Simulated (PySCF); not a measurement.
C₂H₉NSi. Atoms are numbered in the order given.

```xyz
13

Si     0.5617    -0.3801     0.6056
C      1.7039     0.7669    -0.3530
N     -0.9372    -0.6085    -0.2461
C     -1.8646     0.4548    -0.5836
H      1.1551    -1.7428     0.7466
H      0.4038     0.1943     1.9862
H      1.2648     1.7723    -0.4599
H      1.9019     0.3710    -1.3615
H      2.6651     0.8815     0.1743
H     -1.3834    -1.5149    -0.1437
H     -2.5789     0.7098     0.2262
H     -1.3104     1.3770    -0.8237
H     -2.4570     0.2019    -1.4803
```
Charge 0, spin multiplicity 1.

The structure is a stationary point at B3LYP-D3(BJ)/def2-SVP. The values are those of a single conformer.

All values below come from r2SCAN/def2-TZVP (PySCF).

ESP charges are fitted to the potential on shells at 1.4 to 2.0 van der Waals radii. Atomic charges (e):

```json
[
 {"atom": "Si1", "IAO": "0.93", "ESP fit": "0.57", "meta-Löwdin": "0.76", "Löwdin": "0.18", "Mulliken": "0.39"},
 {"atom": "C2", "IAO": "-0.75", "ESP fit": "-0.65", "meta-Löwdin": "-0.62", "Löwdin": "-0.47", "Mulliken": "-0.47"},
 {"atom": "N3", "IAO": "-0.69", "ESP fit": "-0.56", "meta-Löwdin": "-0.59", "Löwdin": "-0.14", "Mulliken": "-0.47"},
 {"atom": "C4", "IAO": "-0.30", "ESP fit": "-0.15", "meta-Löwdin": "-0.23", "Löwdin": "-0.36", "Mulliken": "-0.20"},
 {"atom": "H5", "IAO": "-0.15", "ESP fit": "-0.14", "meta-Löwdin": "-0.12", "Löwdin": "-0.04", "Mulliken": "-0.06"},
 {"atom": "H6", "IAO": "-0.18", "ESP fit": "-0.15", "meta-Löwdin": "-0.15", "Löwdin": "-0.05", "Mulliken": "-0.07"},
 {"atom": "H7", "IAO": "0.15", "ESP fit": "0.18", "meta-Löwdin": "0.13", "Löwdin": "0.13", "Mulliken": "0.12"},
 {"atom": "H8", "IAO": "0.16", "ESP fit": "0.17", "meta-Löwdin": "0.13", "Löwdin": "0.13", "Mulliken": "0.13"},
 {"atom": "H9", "IAO": "0.16", "ESP fit": "0.17", "meta-Löwdin": "0.13", "Löwdin": "0.13", "Mulliken": "0.12"},
 {"atom": "H10", "IAO": "0.26", "ESP fit": "0.31", "meta-Löwdin": "0.23", "Löwdin": "0.17", "Mulliken": "0.21"},
 {"atom": "H11", "IAO": "0.12", "ESP fit": "0.07", "meta-Löwdin": "0.10", "Löwdin": "0.10", "Mulliken": "0.10"},
 {"atom": "H12", "IAO": "0.14", "ESP fit": "0.11", "meta-Löwdin": "0.11", "Löwdin": "0.11", "Mulliken": "0.10"},
 {"atom": "H13", "IAO": "0.14", "ESP fit": "0.08", "meta-Löwdin": "0.11", "Löwdin": "0.11", "Mulliken": "0.11"}
]
```

**Question.** Give the Mayer and Wiberg (Löwdin basis) orders of the bonds. (An estimate is asked for; the answer gives what the named calculation found.)

**Answer.** 
```
bond    Mayer  Wiberg
------  -----  ------
Si1–C2   0.98    1.23
Si1–N3   1.15    1.42
N3–C4    0.95    1.44
Si1–H5   0.95    0.92
Si1–H6   0.93    0.92
C2–H7    0.95    0.90
C2–H8    0.95    0.91
C2–H9    0.95    0.90
N3–H10   0.92    0.90
C4–H11   0.97    0.93
C4–H12   0.97    0.92
C4–H13   0.97    0.93
```
